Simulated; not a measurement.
Input (RPA@PBE/def2-TZVPP):

Input:
```yaml
crystal:
  periodic: [false, false, false]
  atoms:
    - {symbol: Ta, position_ang: [-0.00000000, -0.00000000, -0.00000000]}
    - {symbol: H, position_ang: [1.27936822, -0.30604241, 1.19259733]}
    - {symbol: H, position_ang: [-1.27341539, 1.04026016, 0.67007868]}
    - {symbol: H, position_ang: [-0.63657611, -1.59682240, -0.44459249]}
    - {symbol: H, position_ang: [0.63062328, 0.86260465, -1.41808353]}
basis:
  gaussian:
    orbitals: def2-TZVPP
hamiltonian:
  xc: pbe
magnetization: {spin_polarized: true, initial_magnetization: 1}
correlation: {method: rpa, electrons: outside_noble_gas}
```

End of the output:

```
mean field: 0.33 GiB planned
mean field evaluation 1: about -1612.6459 eV, gradient 1.2e1 eV
mean field evaluation 2: about -1612.6145 eV, gradient 1.2e1 eV
mean field evaluation 4: about -1613.5430 eV, gradient 5.8e0 eV
mean field evaluation 8: about -1613.7992 eV, gradient 1.8e-1 eV
mean field evaluation 16: about -1613.7981 eV, gradient 1.3e-4 eV
mean field evaluation 32: about -1613.5216 eV, gradient 6.4e0 eV
mean field evaluation 64: about -1613.5761 eV, gradient 5.3e0 eV
mean field evaluation 96: about -1613.7464 eV, gradient 5.9e-2 eV
mean field evaluation 128: about -1612.1702 eV, gradient 2.8e-1 eV
mean field evaluation 160: about -1608.3899 eV, gradient 1.3e1 eV
mean field -1613.79813944 eV, -59.3059877529 hartree, gradient 4.6e-6 eV, S^2 0.757086; 10 other end points of the search recorded, 0 dependent functions left out
4 core orbitals not correlated
reference -1594.22505093 eV, -58.5866900171 hartree; 5, 4 occupied and 103, 104 virtual orbitals, 649 factors
Total energy: -1604.24100830 eV, -58.9547696615 hartree
```

The spin state was set by rule; other spins were not relaxed.
